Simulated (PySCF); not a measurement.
PySCF input file for Ga(H)2(Me)(OH2) (CH₇GaO), SMILES O.[CH3][GaH2] (of its parts, which are bonded in the computed structure), neutral, multiplicity 1, PBE/def2-TZVPD. Geometry optimised at ωB97X-D3(BJ)/def2-SVP. The structure was generated by enumeration; whether it is a known compound was not checked.

```python
import numpy as np
from pyscf import gto, scf, dft, lo
from pyscf.data import radii
from pyscf.prop.polarizability import rks as pol

mol = gto.M(
    atom='''
    Ga    0.45667402    0.12361879   -0.00000000
    H     1.19565301   -0.25003958    1.35298818
    H     1.19565300   -0.25003958   -1.35298817
    C    -0.92630993    1.53106163    0.00000000
    H    -1.56803753    1.47137868   -0.89365144
    H    -1.56803754    1.47137868    0.89365144
    H    -0.45364736    2.52808537    0.00000000
    O    -0.78530235   -1.69133724   -0.00000000
    H    -0.55909994   -2.22930890   -0.77106680
    H    -0.55909994   -2.22930890    0.77106680
    ''',
    basis='def2-TZVPD',
    charge=0,
    spin=0,
    symmetry=True,
    max_memory=1600,
    verbose=4,
)
mf = dft.RKS(mol, xc='pbe').density_fit(auxbasis='def2-universal-jkfit')
mf.grids.level = 3
mf.conv_tol = 1e-10
mf.max_cycle = 100
mf.kernel()
mf.analyze()

# [left out here: the lines that compute and print the populations, bond orders and multipoles]
```

Program output:

```
PySCF version 2.14.0

[INPUT] verbose = 4
[INPUT] num. atoms = 10
[INPUT] num. electrons = 52
[INPUT] charge = 0
[INPUT] spin (= nelec alpha-beta = 2S) = 0
[INPUT] symmetry True subgroup None
[INPUT] Mole.unit = angstrom
[INPUT] Symbol           X                Y                Z      unit          X                Y                Z       unit  Magmom
[INPUT]  1 Ga     0.456674020000   0.123618790000   0.000000000000 AA    0.862988826004   0.233605656950   0.000000000000 Bohr   0.0
[INPUT]  2 H      1.195653010000  -0.250039580000   1.352988180000 AA    2.259456728912  -0.472506326501   2.556777109974 Bohr   0.0
[INPUT]  3 H      1.195653000000  -0.250039580000  -1.352988170000 AA    2.259456710015  -0.472506326501  -2.556777091076 Bohr   0.0
[INPUT]  4 C     -0.926309930000   1.531061630000   0.000000000000 AA   -1.750472074165   2.893287160530   0.000000000000 Bohr   0.0
[INPUT]  5 H     -1.568037530000   1.471378680000  -0.893651440000 AA   -2.963161484739   2.780502730724  -1.688756472423 Bohr   0.0
[INPUT]  6 H     -1.568037540000   1.471378680000   0.893651440000 AA   -2.963161503637   2.780502730724   1.688756472423 Bohr   0.0
[INPUT]  7 H     -0.453647360000   2.528085370000   0.000000000000 AA   -0.857269267532   4.777388968820   0.000000000000 Bohr   0.0
[INPUT]  8 O     -0.785302350000  -1.691337240000   0.000000000000 AA   -1.484006366477  -3.196164167878   0.000000000000 Bohr   0.0
[INPUT]  9 H     -0.559099940000  -2.229308900000  -0.771066800000 AA   -1.056545762861  -4.212783268055  -1.457105075745 Bohr   0.0
[INPUT] 10 H     -0.559099940000  -2.229308900000   0.771066800000 AA   -1.056545762861  -4.212783268055   1.457105075745 Bohr   0.0

nuclear repulsion = 200.822440646349
point group symmetry = Cs
symmetry origin: [-2.18045325e-09  4.36090651e-09  3.63408876e-10]
symmetry axis x: [ 1.00000000e+00 -1.57830522e-09  8.84682808e-10]
symmetry axis y: [-1.57830522e-09 -1.00000000e+00  4.83057209e-11]
symmetry axis z: [-8.84682807e-10  4.83056141e-11  1.00000000e+00]
num. orbitals of irrep A' = 122
num. orbitals of irrep A" = 72
number of shells = 80
number of NR pGTOs = 290
number of NR cGTOs = 194
basis = def2-TZVPD
ecp = {}


******** <class 'pyscf.df.df_jk.DFSymAdaptedRKS'> ********
method = DFSymAdaptedRKS
initial guess = minao
damping factor = 0
level_shift factor = 0
DIIS = <class 'pyscf.scf.diis.CDIIS'>
diis_start_cycle = 1
diis_space = 8
diis_damp = 0
SCF conv_tol = 1e-10
SCF conv_tol_grad = None
SCF max_cycles = 100
direct_scf = False
XC library pyscf.dft.libxc version 7.1.2
    S. Lehtola, C. Steigemann, M. J. T. Oliveira, and M. A. L. Marques,  SoftwareX 7, 1–5 (2018)
XC functionals = pbe
    J. P. Perdew, K. Burke, and M. Ernzerhof,  Phys. Rev. Lett. 77, 3865 (1996)
    J. P. Perdew, K. Burke, and M. Ernzerhof,  Phys. Rev. Lett. 78, 1396 (1997)
    J. P. Perdew, K. Burke, and M. Ernzerhof,  Phys. Rev. Lett. 77, 3865 (1996)
    J. P. Perdew, K. Burke, and M. Ernzerhof,  Phys. Rev. Lett. 78, 1396 (1997)
radial grids:
    Treutler-Ahlrichs [JCP 102, 346 (1995); DOI:10.1063/1.469408] (M4) radial grids

becke partition: Becke, JCP 88, 2547 (1988); DOI:10.1063/1.454033
pruning grids: <function nwchem_prune>
grids dens level: 3
symmetrized grids: True
atomic radii adjust function: <function treutler_atomic_radii_adjust>
small_rho_cutoff = 0
Freeze 0 electrons in irreps []
    52 free electrons in irreps A' A"
Set gradient conv threshold to 1e-05
Initial guess from minao.
tot grids = 117760
init E= -2041.35301351928
HOMO (A") = -0.295925933715028  LUMO (A') = -0.0676955356162532  gap/eV = 6.21047
cycle= 1 E= -2041.78952045236  delta_E= -0.437  |g|= 1.28  |ddm|= 2.53
HOMO (A') = -0.146675533135713  LUMO (A') = -0.0402453759953261  gap/eV = 2.89611
cycle= 2 E= -2041.24929215738  delta_E= 0.54  |g|= 2.23  |ddm|= 2.21
HOMO (A") = -0.215683538532221  LUMO (A') = -0.0686522766277733  gap/eV = 4.00092
cycle= 3 E= -2041.98566180754  delta_E= -0.736  |g|= 0.268  |ddm|=  1.5
HOMO (A') = -0.224798160738956  LUMO (A') = -0.0592382274035899  gap/eV = 4.50512
cycle= 4 E= -2041.99852354675  delta_E= -0.0129  |g|= 0.0872  |ddm|=  0.2
HOMO (A') = -0.226432935418281  LUMO (A') = -0.0597015606630791  gap/eV = 4.53699
cycle= 5 E= -2041.99935136703  delta_E= -0.000828  |g|= 0.0189  |ddm|= 0.0741
HOMO (A') = -0.22595475946973  LUMO (A') = -0.0594698935750628  gap/eV = 4.53028
cycle= 6 E= -2041.99947306375  delta_E= -0.000122  |g|= 0.00633  |ddm|= 0.0305
HOMO (A') = -0.225267927620337  LUMO (A') = -0.059593612250822  gap/eV = 4.50823
cycle= 7 E= -2041.99948219157  delta_E= -9.13e-06  |g|= 0.00167  |ddm|= 0.00544
HOMO (A') = -0.22544757867054  LUMO (A') = -0.0596801535757479  gap/eV = 4.51076
cycle= 8 E= -2041.99948275351  delta_E= -5.62e-07  |g|= 0.000334  |ddm|= 0.00161
HOMO (A') = -0.225433187087049  LUMO (A') = -0.0596829953251472  gap/eV = 4.51029
cycle= 9 E= -2041.99948278749  delta_E= -3.4e-08  |g|= 4.9e-05  |ddm|= 0.000463
[...]
pop of  0 Ga 5dyz         0.00133
pop of  0 Ga 5dz^2        0.00064
pop of  0 Ga 5dxz         0.00052
pop of  0 Ga 5dx2-y2      0.00089
pop of  0 Ga 6dxy         0.00021
pop of  0 Ga 6dyz         0.00048
pop of  0 Ga 6dz^2        0.00030
pop of  0 Ga 6dxz         0.00042
pop of  0 Ga 6dx2-y2      0.00035
pop of  0 Ga 7dxy         0.00016
pop of  0 Ga 7dyz         0.00036
pop of  0 Ga 7dz^2        0.00025
pop of  0 Ga 7dxz         0.00024
pop of  0 Ga 7dx2-y2      0.00016
pop of  0 Ga 4f-3         0.00021
pop of  0 Ga 4f-2         0.00004
pop of  0 Ga 4f-1         0.00019
pop of  0 Ga 4f+0         0.00003
pop of  0 Ga 4f+1         0.00066
pop of  0 Ga 4f+2         0.00005
pop of  0 Ga 4f+3         0.00029
pop of  1 H 1s            1.09998
pop of  1 H 2s            0.00097
pop of  1 H 3s            0.00045
pop of  1 H 2px           0.00048
pop of  1 H 2py           0.00021
pop of  1 H 2pz           0.00076
pop of  1 H 3px           0.00032
pop of  1 H 3py           0.00041
pop of  1 H 3pz           0.00039
pop of  2 H 1s            1.09998
pop of  2 H 2s            0.00097
pop of  2 H 3s            0.00045
pop of  2 H 2px           0.00048
pop of  2 H 2py           0.00021
pop of  2 H 2pz           0.00076
pop of  2 H 3px           0.00032
pop of  2 H 3py           0.00041
pop of  2 H 3pz           0.00039
pop of  3 C 1s            1.99985
pop of  3 C 2s            1.08126
pop of  3 C 3s            0.00159
pop of  3 C 4s            0.00264
pop of  3 C 5s            0.00056
pop of  3 C 6s            0.00015
pop of  3 C 2px           1.17166
pop of  3 C 2py           1.18218
pop of  3 C 2pz           1.11998
pop of  3 C 3px           0.00102
pop of  3 C 3py           0.00112
pop of  3 C 3pz           0.00107
pop of  3 C 4px           0.00012
pop of  3 C 4py           0.00010
pop of  3 C 4pz           0.00040
pop of  3 C 3dxy          0.00042
pop of  3 C 3dyz          0.00011
pop of  3 C 3dz^2         0.00053
pop of  3 C 3dxz          0.00077
pop of  3 C 3dx2-y2       0.00031
pop of  3 C 4dxy          0.00017
pop of  3 C 4dyz          0.00006
pop of  3 C 4dz^2         0.00018
pop of  3 C 4dxz          0.00050
pop of  3 C 4dx2-y2       0.00031
pop of  3 C 5dxy          0.00008
pop of  3 C 5dyz          0.00011
pop of  3 C 5dz^2         0.00008
pop of  3 C 5dxz          0.00004
pop of  3 C 5dx2-y2       0.00005
pop of  3 C 4f-3          0.00009
pop of  3 C 4f-2          0.00001
pop of  3 C 4f-1          0.00006
pop of  3 C 4f+0          0.00000
pop of  3 C 4f+1          0.00114
pop of  3 C 4f+2          0.00002
pop of  3 C 4f+3          0.00048
pop of  4 H 1s            0.87520
pop of  4 H 2s            0.00340
pop of  4 H 3s            0.00212
pop of  4 H 2px           0.00041
pop of  4 H 2py           0.00028
pop of  4 H 2pz           0.00037
pop of  4 H 3px           0.00023
pop of  4 H 3py           0.00031
pop of  4 H 3pz           0.00035
pop of  5 H 1s            0.87520
pop of  5 H 2s            0.00340
pop of  5 H 3s            0.00212
pop of  5 H 2px           0.00041
pop of  5 H 2py           0.00028
pop of  5 H 2pz           0.00037
pop of  5 H 3px           0.00023
pop of  5 H 3py           0.00031
pop of  5 H 3pz           0.00035
pop of  6 H 1s            0.86742
pop of  6 H 2s            0.00316
pop of  6 H 3s            0.00209
pop of  6 H 2px           0.00034
pop of  6 H 2py           0.00071
pop of  6 H 2pz           0.00011
pop of  6 H 3px           0.00028
pop of  6 H 3py           0.00013
pop of  6 H 3pz           0.00042
pop of  7 O 1s            1.99993
pop of  7 O 2s            1.61326
pop of  7 O 3s            0.00186
pop of  7 O 4s            0.00091
pop of  7 O 5s            0.00048
pop of  7 O 6s            0.00012
pop of  7 O 2px           1.90574
pop of  7 O 2py           1.61973
pop of  7 O 2pz           1.37130
pop of  7 O 3px           0.00344
pop of  7 O 3py           0.00159
pop of  7 O 3pz           0.00478
pop of  7 O 4px           0.00045
pop of  7 O 4py           0.00054
pop of  7 O 4pz           0.00019
pop of  7 O 5px           0.00075
pop of  7 O 5py           0.00033
pop of  7 O 5pz           0.00014
pop of  7 O 3dxy          0.00301
pop of  7 O 3dyz          0.00334
pop of  7 O 3dz^2         0.00090
pop of  7 O 3dxz          0.00161
pop of  7 O 3dx2-y2       0.00262
pop of  7 O 4dxy          0.00048
pop of  7 O 4dyz          0.00005
pop of  7 O 4dz^2         0.00015
pop of  7 O 4dxz          0.00038
pop of  7 O 4dx2-y2       0.00038
pop of  7 O 5dxy          0.00018
pop of  7 O 5dyz          0.00090
pop of  7 O 5dz^2         0.00032
pop of  7 O 5dxz          0.00020
pop of  7 O 5dx2-y2       0.00011
pop of  7 O 4f-3          0.00005
pop of  7 O 4f-2          0.00006
pop of  7 O 4f-1          0.00055
pop of  7 O 4f+0          0.00007
pop of  7 O 4f+1          0.00018
pop of  7 O 4f+2          0.00010
pop of  7 O 4f+3          0.00011
pop of  8 H 1s            0.61443
pop of  8 H 2s            0.00535
pop of  8 H 3s            0.00604
pop of  8 H 2px           0.00270
pop of  8 H 2py           0.00098
pop of  8 H 2pz           0.00125
pop of  8 H 3px           0.00028
pop of  8 H 3py           0.00050
pop of  8 H 3pz           0.00087
pop of  9 H 1s            0.61443
pop of  9 H 2s            0.00535
pop of  9 H 3s            0.00604
pop of  9 H 2px           0.00270
pop of  9 H 2py           0.00098
pop of  9 H 2pz           0.00125
pop of  9 H 3px           0.00028
pop of  9 H 3py           0.00050
pop of  9 H 3pz           0.00087
 [note: PySCF takes these on meta-Lowdin orbitals]
 ** Mulliken atomic charges  **
charge of    0Ga =      0.22327
charge of    1H =     -0.10397
charge of    2H =     -0.10397
charge of    3C =     -0.56925
charge of    4H =      0.11734
charge of    5H =      0.11734
charge of    6H =      0.12535
charge of    7O =     -0.54130
charge of    8H =      0.36760
charge of    9H =      0.36760
Dipole moment(X, Y, Z, Debye): -1.17822, -3.22238,  0.00000
Mulliken charges [ 0.3781 -0.1913 -0.1913 -0.7077  0.1837  0.1837  0.2101 -0.5412  0.338
  0.338 ] spin [0. 0. 0. 0. 0. 0. 0. 0. 0. 0.]
lowdin charges [ 0.4554 -0.1031 -0.1031 -0.2861 -0.0048 -0.0048 -0.0071 -0.0877  0.0706
  0.0706] spin [0. 0. 0. 0. 0. 0. 0. 0. 0. 0.]
meta_lowdin charges [ 0.2233 -0.104  -0.104  -0.5692  0.1173  0.1173  0.1253 -0.5413  0.3676
  0.3676] spin [0. 0. 0. 0. 0. 0. 0. 0. 0. 0.]
IAO charges [ 0.4166 -0.1602 -0.1602 -0.7346  0.1463  0.1463  0.1541 -0.5842  0.388
  0.388 ] spin [0. 0. 0. 0. 0. 0. 0. 0. 0. 0.]
bond order Ga1-H2: Mayer 0.900, Wiberg (Lowdin) 0.823
bond order Ga1-H3: Mayer 0.900, Wiberg (Lowdin) 0.823
bond order H2-H3: Mayer 0.068, Wiberg (Lowdin) 0.118
bond order Ga1-C4: Mayer 0.915, Wiberg (Lowdin) 1.024
bond order H2-C4: Mayer 0.054, Wiberg (Lowdin) 0.147
bond order H3-C4: Mayer 0.054, Wiberg (Lowdin) 0.147
bond order Ga1-H5: Mayer 0.077, Wiberg (Lowdin) 0.153
bond order C4-H5: Mayer 0.987, Wiberg (Lowdin) 0.987
bond order Ga1-H6: Mayer 0.077, Wiberg (Lowdin) 0.153
bond order C4-H6: Mayer 0.987, Wiberg (Lowdin) 0.987
bond order H5-H6: Mayer 0.039, Wiberg (Lowdin) 0.136
bond order Ga1-H7: Mayer 0.059, Wiberg (Lowdin) 0.153
bond order C4-H7: Mayer 0.965, Wiberg (Lowdin) 0.990
bond order H5-H7: Mayer 0.042, Wiberg (Lowdin) 0.140
bond order H6-H7: Mayer 0.042, Wiberg (Lowdin) 0.140
bond order Ga1-O8: Mayer 0.294, Wiberg (Lowdin) 0.679
bond order H2-O8: Mayer 0.033, Wiberg (Lowdin) 0.122
bond order H3-O8: Mayer 0.033, Wiberg (Lowdin) 0.122
bond order C4-O8: Mayer 0.015, Wiberg (Lowdin) 0.127
bond order O8-H9: Mayer 0.899, Wiberg (Lowdin) 1.192
bond order O8-H10: Mayer 0.899, Wiberg (Lowdin) 1.192
bond order H9-H10: Mayer 0.012, Wiberg (Lowdin) 0.114
dipole / D [-1.1782 -3.2224  0.    ] traceless quadrupole (Buckingham) / D A [[-7.6675  4.5737 -0.    ]
 [ 4.5737 11.4375  0.    ]
 [-0.      0.     -3.77  ]]
ESP charges [ 0.5901 -0.2796 -0.2796 -0.3849  0.0661  0.0661  0.0649 -0.5779  0.3674
  0.3674]
Isotropic polarizability 58.7747336839
Polarizability anisotropy 4.98972147249
 [note: this printed value uses only the diagonal elements in this frame; it leaves out the xy element, -6.34 bohr^3, so the true, rotation-invariant anisotropy is much larger]
```

The calculation finished and met its thresholds.
